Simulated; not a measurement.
Trial structure: Iminoborane (intended: SMILES B=N), bond N2-H4 stretched by 0.9 A.

```xyz
4

B      0.8057    -0.0009     0.0426
N     -0.4339    -0.0173     0.0138
H      1.9447     0.0162     0.0732
H     -2.3166     0.0019    -0.1295
```
Charge 0, spin multiplicity 1.

**Question.** Where does a relaxation with frozen-core CCSD(T)/def2-TZVP, restricted as run take it?

**Answer.** After 8 energy evaluations the energy has fallen by 109.1 kcal/mol and the intended bonds are there. Against the start: Newly counted as bonds: N2–H4 (1.89 → 0.99 Å). The end point (C∞v): minimum.

Final geometry:
Bond lengths (Å): B1–N2 1.242, B1–H3 1.173, N2–H4 0.994; angles (°): N2–B1–H3 180.0, B1–N2–H4 179.9.

Bonds are judged by distance (1.2 times the sum of covalent radii, 1.32 for bridging hydrogen, 1.5 where pieces are held stiffly; atoms across a flat four-ring of two O, N, S or halogen bridges, and doubly bridged s-block atoms, are not joined).
